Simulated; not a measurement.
Two members of one family (Series GeClX3), computed with an electronic-structure code in the gas phase. The two geometries come from different levels. Binding counts from free atoms in the multiplicity of their measured ground term, without zero-point energy. A dash marks a value that wasn't run or was left out as unsound. The structures are stationary points that may keep the symmetry of their start. Remarks come from the PBE and PBE0 runs and from stability tests at other levels; not every state was tested. HOMO above LUMO (over both spins in singlets and doublets, within one spin in higher multiplets; at PBE or PBE0), or a gap under 0.15 eV within one spin, warns that the state may not be the lowest or that an electron is smeared out.

First: GeCl(vinyl)3 (singlet, charge 0, B3LYP-D4/def2-SVP geometry).

```xyz
17

Ge   -0.0021   -0.0037   -0.0052
Cl    1.4346    1.2673    1.0682
C    -0.9763    1.1482   -1.2365
C    -0.7674    2.4636   -1.3532
H    -1.7384    0.6658   -1.8642
H    -0.0184    2.9812   -0.7450
H    -1.3376    3.0783   -2.0594
C    -1.1787   -0.7905    1.3320
C    -1.0838   -0.5535    2.6442
H    -1.9622   -1.4665    0.9617
H    -0.3175    0.1144    3.0514
H    -1.7664   -1.0160    3.3656
C     1.0279   -1.3616   -0.9478
C     2.3601   -1.4566   -0.8997
H     0.4580   -2.0809   -1.5508
H     2.9642   -0.7558   -0.3130
H     2.9042   -2.2336   -1.4484
```

```csv
level,HOMO (eV),LUMO (eV),gap (eV),vertical IE (eV),vertical triplet (eV),binding per atom (eV)
PBE-D4/def2-TZVP,-6.74,-1.67,5.08,–,4.25,4.31
r2SCANh-D4/def2-TZVP,-7.40,-1.12,6.28,–,–,4.20
PBE0-D4/def2-TZVP,-7.89,-0.69,7.20,9.52,4.11,4.24
r2SCAN0-D4/def2-TZVP,-8.03,-0.59,7.44,9.57,–,4.16
r2SCAN0-D4/def2-TZVPD,-8.04,-0.64,7.41,–,–,4.16
```

Remarks: gap within one spin near zero at PBE or PBE0 (+1 doublet), HOMO above LUMO (+1 doublet).

Second: GeCl(NHMe)3 (singlet, charge 0, PBE0-D4/def2-SVP geometry).

```xyz
20

Ge   -0.0096    0.0189    0.0326
Cl    0.9117   -1.0276   -1.6699
N     0.0349    1.7972   -0.2878
C     1.0762    2.4331   -1.0636
H    -0.8891    2.1946   -0.4284
H     1.1296    3.5109   -0.8313
H     2.0564    2.0041   -0.8051
H     0.9594    2.3253   -2.1593
N     0.9289   -0.3708    1.5292
C     1.5777   -1.6455    1.7372
H     1.4540    0.4237    1.8807
H     1.7835   -1.8052    2.8090
H     0.9143   -2.4639    1.4172
H     2.5276   -1.7709    1.1835
N    -1.7212   -0.5379    0.2136
C    -2.5396   -0.9293   -0.9112
H    -1.8665   -1.0987    1.0470
H    -3.6088   -0.8985   -0.6411
H    -2.4021   -0.2219   -1.7426
H    -2.3173   -1.9377   -1.3097
```

Problem. Estimate how these quantities change from the first to the second (second minus first).

Solution. 
```
                level  Δ HOMO (eV)  Δ LUMO (eV)  Δ gap (eV)  Δ vertical IE (eV)  Δ vertical triplet (eV)  Δ binding per atom (eV)
     PBE-D4/def2-TZVP         1.24         1.14       -0.10                   –                     0.66                    -0.49
 r2SCANh-D4/def2-TZVP         1.09         1.33        0.25                   –                        –                    -0.49
    PBE0-D4/def2-TZVP         1.00         1.08        0.08               -0.93                     1.58                    -0.49
 r2SCAN0-D4/def2-TZVP         0.94         1.26        0.32               -0.86                        –                    -0.49
r2SCAN0-D4/def2-TZVPD         0.91         0.85       -0.06                   –                        –                    -0.48
```

Remarks: gap within one spin near zero at PBE or PBE0 (+1 doublet), HOMO above LUMO (+1 doublet), gap within one spin near zero at PBE or PBE0 (triplet).

Wall time of the runs: PBE-D4/def2-TZVP single point (4 runs, 17 to 20 atoms), 7.5 to 18 s each on 2 to 4 threads, plus one NVIDIA H100 GPU for 2 of the runs; r2SCAN0-D4/def2-TZVPD single point (3 runs, 17 to 20 atoms), 9 to 35 s each on 2 to 4 threads, plus one NVIDIA H100 GPU for 2 of the runs; r2SCANh-D4/def2-TZVP single point (2 runs, 17 to 20 atoms), 7.5 to 26 s each on 2 to 4 threads, plus one NVIDIA H100 GPU for one of the runs; PBE0-D4/def2-TZVP single point (6 runs, 17 to 20 atoms), 10 s to 2 min each on 2 to 4 threads, plus one NVIDIA H100 GPU for 3 of the runs; r2SCAN0-D4/def2-TZVP single point (4 runs, 17 to 20 atoms), 10 s to 2.1 min each on 2 to 4 threads, plus one NVIDIA H100 GPU for 2 of the runs; PBE0-D4/def2-SVP relaxation (20 atoms), 63 s on one NVIDIA H100 GPU, with 2 threads; B3LYP-D4/def2-SVP relaxation (17 atoms), 86 s on 4 threads. They ran on 2 to 4 threads of AMD EPYC 7R13 or Intel Xeon at 2.5 GHz, plus one NVIDIA H100 GPU for 11 of the runs. Each time covers all that its run computed. The hosts and some GPUs were shared, and the program was a development build.
